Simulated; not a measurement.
Results at the PBE0-D4/def2-TZVP geometry: size of the dipole moment (ωB97M-V/def2-TZVPP) 2.25 D; HOMO energy (ωB97M-V/def2-TZVPP) -11.21 eV; LUMO energy (PBE/def2-TZVPP) -2.08 eV.

Each molecule was computed in one conformer, which needn't be the lowest.

(1) Which molecule gave them?
A. `[NH2][GeH2][Cl]`
B. `C[O][Ge]([OH])([Cl])[Cl]`
C. `C[O][Ge]([F])([F])[F]`
D. `C[S][GeH3]`

Answers

(1) B. The others give `[NH2][GeH2][Cl]`: 1.65, -10.26, -0.68; `C[S][GeH3]`: 1.39, -8.96, -0.75; `C[O][Ge]([F])([F])[F]`: 2.61, -11.82, -2.18.

Wall-clock times of runs on species here: PBE0-D4/def2-TZVP vibrational analysis (2 runs), 69 to 70 s each. They ran on 2 threads (processor not recorded). Development build of the program.
